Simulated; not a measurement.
`C=[C]([SiH3])[InH][Cl]` + `N=C=O` → `O=C=[N][InH][Cl]` + `C=C[SiH3]` at 700 K and 1 bar (ligand exchange at the In–C bond).

Calculated with an electronic-structure code (gas phase, PBE0-D4/def2-TZVP geometries, no zero-point term in ΔE). CCSD(T)/CBS is the MP2 limit (def2-TZVPP, def2-QZVPP) plus CCSD(T) − MP2 in def2-TZVPP, frozen cores. This one scheme is used for every species. def2 core potentials past Kr. For In outer-core shells are correlated without core-valence functions, which leaves a few kJ/mol of doubt a bond. Each species was taken in one conformer, which may not be the lowest.

```json
{"species": "`C=[C]([SiH3])[InH][Cl]`", "CCSD(T)/CBS energy (Eh)": "-1018.39870", "H − E (kJ/mol)": "258.9", "S (J/(mol·K))": "534.3"}
{"species": "`N=C=O`", "CCSD(T)/CBS energy (Eh)": "-168.51995", "H − E (kJ/mol)": "89.3", "S (J/(mol·K))": "283.6"}
{"species": "`O=C=[N][InH][Cl]`", "CCSD(T)/CBS energy (Eh)": "-818.18295", "H − E (kJ/mol)": "114.6", "S (J/(mol·K))": "450.0"}
{"species": "`C=C[SiH3]`", "CCSD(T)/CBS energy (Eh)": "-368.76077", "H − E (kJ/mol)": "234.3", "S (J/(mol·K))": "375.6"}
```

H − E and S are ideal-gas, rigid-rotor, harmonic terms from PBE0-D4/def2-TZVP, for one conformer and one mirror image of each species. 1 Eh = 2625.50 kJ/mol, R = 8.31446 J/(mol·K).

Problem. By hand: ΔE, ΔH, ΔS and ΔG.

Solution. ΔE = (-818.18295) + (-368.76077) − (-1018.39870) − (-168.51995) = -0.02507 Eh = -65.8 kJ/mol. Δ(H − E) = 114.6 + 234.3 − 258.9 − 89.3 = 0.7, so ΔH = -65.1 kJ/mol. ΔS = 450.0 + 375.6 − 534.3 − 283.6 = 7.7 J/(mol·K). ΔG = -65.1 − 700 × (7.7)/1000 = -70.5 kJ/mol.

Problem. By hand: the equilibrium constant, and the temperature at which ΔG would vanish if ΔH and ΔS stayed fixed.

Solution. log₁₀ K = −ΔG/(RT ln 10) = 5.3. ΔH and −TΔS have one sign here, so there is no such temperature.

The number of gas molecules stays the same, so ΔS is small and ΔH decides. A doubt of 5 kJ/mol in ΔE shifts log₁₀ K by 0.4 here. Other conformers and mirror images would add mixing entropy, several J/(mol·K) or more a flexible species. Modes under 60 cm⁻¹, often nearly free rotors, make the harmonic entropy too high. These are equilibria of isolated gas molecules and say nothing of rates. Largest T1 diagnostic: 0.018 (customary marks: 0.02 for closed shells, 0.045 for open ones).

ΔS is within the doubt of such terms, so its sign, and with it that verdict, could turn.

Wall times of runs on species here (4 to 11 atoms): PBE0-D4/def2-TZVPP single point (4 runs), 1.1 to 1.9 s each on 2 to 4 threads; MP2/def2-QZVPP single point (3 runs), 6.5 to 12 s each on 2 to 4 threads; PBE0-D4/def2-TZVP relaxation (4 runs), 13 to 26 s each on 2 to 4 threads; CCSD(T)/def2-TZVPP single point (4 runs), 3.2 to 87 s each on 2 to 4 threads; CCSD(T)/def2-QZVPP single point, 28 s on 2 threads; PBE0-D4/def2-TZVP vibrational analysis (4 runs), 16 to 90 s each on 2 to 4 threads. The processor was AMD EPYC 9R45 (where recorded). Some hosts were shared with other jobs. The program was a development build.
